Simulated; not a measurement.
A series at Si: from `C=C[SiH3]`, ligands are replaced one by one, each step taking up H₂O and setting free H₂; n counts the steps. PBE0-D4/def2-TZVP geometries. Each molecule was computed in one conformer, which needn't be the lowest.

CBS adds triple-zeta CCSD(T) − MP2 to the MP2 limit, frozen cores; atoms without spin–orbit coupling. 

| n | molecule | atomization energy, CCSD(T)/CBS (kJ/mol) |
| --- | --- | --- |
| 0 | `C=C[SiH3]` | 3236.9 |
| 1 | `C=C[SiH2]O` | ? |
| 2 | `C=C[SiH](O)O` | 4440.8 |
| 3 | `C=C[Si](O)(O)O` | 5056.8 |

Task: By hand: fit a straight line y = ȳ + b (n − n̄) to the 3 given rows and predict n = 1.

Result: n̄ = 1.667, ȳ = 4244.83; Σ(n − n̄)(y − ȳ) = 2827.83, Σ(n − n̄)² = 4.667, so b = 605.92 kJ/mol a step. Prediction: 4244.83 + (605.92) × (-0.667) = 3840.7 kJ/mol.

Task: By hand: compare with the computed value, 3825.1 kJ/mol, and give the steps along the whole series.

Result: The line misses by -15.6 kJ/mol (computed minus predicted). Steps: 588.2, 615.7, 616.0 kJ/mol.

The steps differ by up to 27.8 kJ/mol, small against a whole step but well beyond the method's doubt, so the ligands' effects don't simply add. The miss is 0.9 % of the series' range. The energies themselves are unsure by some kJ/mol a bond, though much of that is common to the series.

Wall times of runs on species here (9 to 12 atoms): PBE0-D4/def2-TZVP relaxation (4 runs), 13 to 64 s each; PBE0-D4/def2-TZVP vibrational analysis (4 runs), 65 s to 4 min each. They ran on 2 to 4 threads of Arm Neoverse V1 or Arm Neoverse V2 (where recorded). Some hosts were shared with other jobs. The program was a development build.
